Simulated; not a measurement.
Results of a calculation; reference values are marked as such.
Q: All-electron atom: the berkelium ion Bk24+ in [Xe] 4f14 5d5 (the NIST ground configuration). Level of theory: scalar-relativistic Kohn-Sham, SCAN, spin-polarised, spherical densities, finite nucleus; open shells are filled with parallel spins first (spin-orbit coupling, left out, can overturn this in heavy ions); meta-GGA in the generalised Kohn-Sham scheme; Fermi nuclear charge, rms radius 5.82 fm (estimated from 0.836 A^(1/3) + 0.57 fm) (a radial shooting solver on a logarithmic mesh with Libxc functionals). Some entries of the table are withheld. Estimate them.

| orbital | occ. | eigenvalue (eV) | r(max) (bohr) |
|---|---|---|---|
| 1s up | 1 | -132796.7 | 0.007358 |
| 1s down | 1 | -132796.6 | 0.007358 |
| 2s up | 1 | -25871.48 | 0.04441 |
| 2s down | 1 | -25870.35 | 0.04441 |
| 2p up | 3 | -21186.40 | 0.03856 |
| 2p down | 3 | -21185.21 | 0.03856 |
| 3s up | 1 | -7099.295 | 0.1260 |
| 3s down | 1 | -7098.734 | 0.1261 |
| 3p up | 3 | -5809.807 | 0.1301 |
| 3p down | 3 | -5809.090 | 0.1301 |
| 3d up | 5 | -4777.832 | 0.1068 |
| 3d down | 5 | -4776.636 | 0.1068 |
| 4s up | 1 | -2297.746 | 0.2797 |
| 4s down | 1 | -2295.790 | 0.2798 |
| 4p up | 3 | -1873.988 | 0.3009 |
| 4p down | 3 | -1872.253 | 0.3011 |
| 4d up | 5 | -1477.967 | 0.3032 |
| 4d down | 5 | -1475.832 | 0.3034 |
| 4f up | 7 | -1072.919 | (1) |
| 4f down | 7 | -1070.621 | (2) |
| 5s up | 1 | -942.4450 | 0.5662 |
| 5s down | 1 | -932.6189 | 0.5638 |
| 5p up | 3 | -798.8270 | (3) |
| 5p down | 3 | -788.1343 | (4) |
| 5d up | 5 | -650.6473 | 0.6769 |

A: 
(1) 4f up r(max) (bohr): 0.2602
(2) 4f down r(max) (bohr): 0.2602
(3) 5p up r(max) (bohr): 0.6234
(4) 5p down r(max) (bohr): 0.6223

The run behind this took 0.28 s of wall time on one thread (processor not recorded).
